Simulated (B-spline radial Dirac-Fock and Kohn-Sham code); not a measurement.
# Md 4d5/2: cross section and angular parameters

System: neutral mendelevium in the configuration [Rn] 5f13 7s2; threshold 1028.1 eV (orbital energy of the model). The computed values come from a B-spline atomic structure program: Dirac-Hartree-Slater photoionisation with a Latter tail; cross sections with all multipoles, angular parameters from the dipole term and its interference with E2.

For linearly polarised light dσ/dΩ = σ/(4π) [1 + β P₂(cos θ) + (δ + γ cos²θ) sin θ cos φ], with θ from the polarisation vector and φ the angle between the beam and the projection of the electron momentum on the plane normal to the polarisation.

| hν (eV) | σ (kb) | β | γ | δ |
| --- | --- | --- | --- | --- |
| 1070 | 325 | 0.130 | -0.055 | -0.012 |
| 1410 | ? | ? | ? | ? |
| 1486.9 | 271 | 0.487 | 0.220 | 0.140 |
| 2750 | 107 | 1.222 | -0.038 | 0.009 |
| 3250 | 77.6 | 1.296 | -0.069 | 0.013 |
| 4040 | 48.8 | 1.353 | -0.020 | 0.024 |
| 5490 | 23.8 | 1.374 | 0.199 | 0.046 |
| 5540 | 23.3 | 1.374 | 0.208 | 0.046 |
| 6000 | 19.1 | 1.371 | 0.289 | 0.053 |
| 7700 | 9.96 | 1.345 | 0.594 | 0.079 |
| 8620 | 7.31 | 1.325 | 0.753 | 0.092 |
| 9630 | 5.36 | 1.302 | 0.918 | 0.107 |
| 11700 | 3.05 | 1.253 | 1.222 | 0.138 |
| 12000 | 2.83 | 1.246 | 1.263 | 0.142 |
| 13400 | 2.03 | 1.213 | 1.443 | 0.162 |
| 13700 | 1.90 | 1.206 | 1.480 | 0.167 |
| 15000 | 1.43 | 1.177 | 1.631 | 0.186 |

Q: Give the values at 1410 eV.

A: σ = 285 kb, β = 0.359, γ = 0.162, δ = 0.170.
